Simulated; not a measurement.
Ti2+, 20 electrons, occupied as [Ar] 3d2. All-electron calculation, non-relativistic Kohn-Sham, HCTH/407, spin-polarised, spherical densities, point nucleus; open shells are filled with parallel spins first. Program: a radial shooting solver on a logarithmic mesh with Libxc functionals.

Normalised radial functions P(r) = r R(r), r in bohr:

| r | 2p down | 3s up |
|---|---|---|
| 0.006127 | 0.0115 | 0.1168 |
| 0.007851 | 0.0186 | 0.1439 |
| 0.01006 | 0.0298 | 0.1753 |
| 0.01289 | 0.0474 | 0.2102 |
| 0.01652 | 0.0749 | 0.2469 |
| 0.02117 | 0.1169 | 0.2821 |
| 0.02713 | 0.1802 | 0.3103 |
| 0.03449 | 0.2693 | 0.3228 |
| 0.0442 | 0.3992 | 0.3098 |
| 0.05664 | 0.5761 | 0.2575 |
| 0.07258 | 0.8034 | 0.1543 |
| 0.093 | 1.0742 | -0.0036 |
| 0.1192 | 1.3635 | -0.2042 |
| 0.1527 | 1.6227 | -0.4099 |
| 0.1942 | 1.7805 | -0.5522 |
| 0.2488 | 1.7806 | -0.5618 |
| 0.3188 | 1.5803 | -0.3695 |
| 0.4086 | 1.2102 | 0.0228 |
| 0.5236 | 0.7732 | 0.5155 |
| 0.6709 | 0.3976 | 0.9342 |
| 0.8597 | 0.1563 | 1.1101 |
| 1.093 | 0.0460 | 0.9983 |
| 1.401 | 0.0086 | 0.6933 |
| 1.795 | 0.0010 | 0.3670 |
| 2.3 | 0.0001 | 0.1426 |
| 2.947 | 0.0000 | 0.0381 |
| 3.777 | 0.0000 | 0.0065 |
| 4.84 | 0.0000 | 0.0006 |

2p down: eigenvalue -461.01 eV, 0 radial nodes, <r> = 0.290 bohr, 90 % of the charge inside 0.476 bohr. 3s up: eigenvalue -79.100 eV, 2 radial nodes at r = 0.0925, 0.404 bohr, <r> = 1.01 bohr, 90 % of the charge inside 1.51 bohr.

The calculation behind this took 0.17 s on one thread (processor not recorded).
